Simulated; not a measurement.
CH$_{5}$CuOS (`C[S][Cu-][OH2+]`) at its PBE0-D4/def2-TZVP geometry, where that method's forces vanish. Total charge 0; spin multiplicity 1.

```csv
atom,x (Å),y (Å),z (Å)
C1,-0.820,1.705,-0.993
S2,-1.531,0.527,0.201
Cu3,0.045,-0.816,0.614
O4,1.453,-2.132,1.071
H5,0.023,2.254,-0.571
H6,-0.503,1.213,-1.912
H7,-1.603,2.423,-1.243
H8,1.236,-3.039,0.833
H9,1.701,-2.136,2.001
```

(1) For each bond, give half the difference of the two atoms' forces along it (eV/Å; positive pushes the atoms apart) under PBE-D4, r2SCAN-D4, B3LYP-D4, ωB97M-V in def2-TZVPP. (An estimate is asked.)

Results:

(1) Computed: 
| bond | length (Å) | PBE-D4 | r2SCAN-D4 | B3LYP-D4 | ωB97M-V |
| --- | --- | --- | --- | --- | --- |
| C1–S2 | 1.822 | 0.20 | 0.23 | 0.29 | 0.14 |
| C1–H5 | 1.090 | 0.08 | -0.06 | -0.09 | -0.07 |
| C1–H6 | 1.090 | 0.08 | -0.06 | -0.09 | -0.07 |
| C1–H7 | 1.092 | 0.12 | -0.04 | -0.09 | -0.09 |
| S2–Cu3 | 2.111 | -0.09 | -0.20 | 0.12 | 0.06 |
| Cu3–O4 | 1.981 | -0.15 | -0.06 | -0.04 | 0.00 |
| O4–H8 | 0.963 | 0.41 | 0.08 | 0.02 | -0.05 |
| O4–H9 | 0.963 | 0.41 | 0.08 | 0.02 | -0.05 |

B3LYP here is the variant with VWN-RPA as its local correlation; programs differ in this.

Wall-clock times of runs on this molecule (9 atoms): PBE-D4/def2-TZVPP single point, 2.3 s; B3LYP-D4/def2-TZVPP single point, 4.5 s; wB97M-V/def2-TZVPP single point, 12 s; PBE0-D4/def2-TZVP vibrational analysis, 1.9 min. They ran on 4 threads of Arm Neoverse V2. The hosts were shared, so the times are rough. The program was a development build.
